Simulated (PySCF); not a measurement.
C₄H₁₂Si, triplet, at the geometry of the source list (a higher spin typed on purpose: for a closed-shell molecule this is an excited state) (in this run its highest filled SCF level lies above zero, so its values depend strongly on the basis, on diffuse functions most of all); MP2/STO-3G run with PySCF.

This input is right and runs as meant.

Input for PySCF:
```python
from pyscf import gto, scf, mp

mol = gto.Mole()
mol.atom = '''
    C    -0.40850000   -1.21310000   -1.41620000
    Si   -0.00000000   -0.00000000    0.00000000
    C     0.00820000    1.78590000   -0.67430000
    C    -1.31830000   -0.15620000    1.37180000
    C     1.71870000   -0.41660000    0.71880000
    H    -1.38230000   -1.00360000   -1.84870000
    H    -0.42140000   -2.24090000   -1.06610000
    H     0.32380000   -1.14990000   -2.21550000
    H     0.23780000    2.50350000    0.10760000
    H    -0.95720000    2.05610000   -1.09180000
    H     0.74890000    1.90980000   -1.45860000
    H    -2.31050000    0.07470000    0.99580000
    H    -1.34960000   -1.16260000    1.77840000
    H    -1.11550000    0.52210000    2.19510000
    H     1.74890000   -1.42830000    1.11220000
    H     2.49410000   -0.33730000   -0.03730000
    H     1.98300000    0.25640000    1.52890000
'''
mol.basis = 'sto-3g'
mol.spin = 2
mol.verbose = 4
mol.build()

mf = scf.UHF(mol)
mf.kernel()

pt = mp.MP2(mf)
pt.kernel()
print('E(MP2) = %.10f' % pt.e_tot)
mf.analyze()
```

It converges to -442.09468 Eh.

Edit:
```diff
-    C    -1.31830000   -0.15620000    1.37180000
+Cc    -1.31830000   -0.15620000    1.37180000
```

Problem. What happens when this is run?

Solution. The element symbol of atom 4 was typed as Cc. The program stops before any SCF cycle: `RuntimeError: Unsupported atom symbol CC`.

Edit:
```diff
 mf = scf.UHF(mol)
-mf.kernel()
```

Problem. What happens when this is run?

Solution. The SCF wasn't run ahead of the correlated step. The program accepts it and gives the same energy as the correct input, -442.09468 Eh, so here the slip does no harm.

Edit:
```diff
 mf = scf.UHF(mol)
+mf.max_cycle = 4
 mf.kernel()
```

Problem. What happens when this is run?

Solution. max_cycle is too small for the SCF. The run doesn't converge: `SCF not converged.`.
